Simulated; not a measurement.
The numbers below are computed, except where a source is named.
Species: Sg4+. Configuration: [Rn] 5f14 6d2 (the NIST ground configuration). Code: a radial shooting solver on a logarithmic mesh with Libxc functionals. Model: scalar-relativistic Kohn-Sham, LDA (Slater exchange, VWN5 correlation), spin-polarised, spherical densities, finite nucleus; open shells are filled with parallel spins first (spin-orbit coupling, left out, can overturn this in heavy ions); Fermi nuclear charge, rms radius 5.97 fm (estimated from 0.836 A^(1/3) + 0.57 fm).

Radial electron density D(r) = 4 pi r^2 rho(r):

```
   r/bohr * D(r) (the largest magnitude, 216, reaches the edge; | marks zero)
 0.001172 |              *
 0.001576 |                   *
 0.002136 |                        *
 0.002872 |                               *
 0.003893 |                                    *
 0.005234 |                                        *
 0.007093 |                                        *
 0.009537 |                                     *
  0.01292 |                                  *
  0.01738 |                                     *
  0.02355 |                                              *
  0.03166 |                                                      *
  0.04291 |                                                   *
  0.05769 |                                           *
  0.07819 |                                                 *
   0.1051 |                                                     *
   0.1425 |                                       *
   0.1915 |                                     *
   0.2596 |                                       *
   0.3518 |                     *
    0.473 |               *
   0.6411 |              *
   0.8619 |        *
    1.168 |    *
     1.57 | *
    2.128 |*
    2.862 *
    3.878 *
    5.214 *
```

D(r) has 5 maxima, at r = 0.00619, 0.0340, 0.0978, 0.232, 0.533 bohr, and minima at 0.0136, 0.0605, 0.169, 0.458 bohr, inside which lie 1.79, 10.64, 30.32, 63.17 electrons.

Time and hardware: the run behind this took 0.33 s of wall time on one thread (processor not recorded).
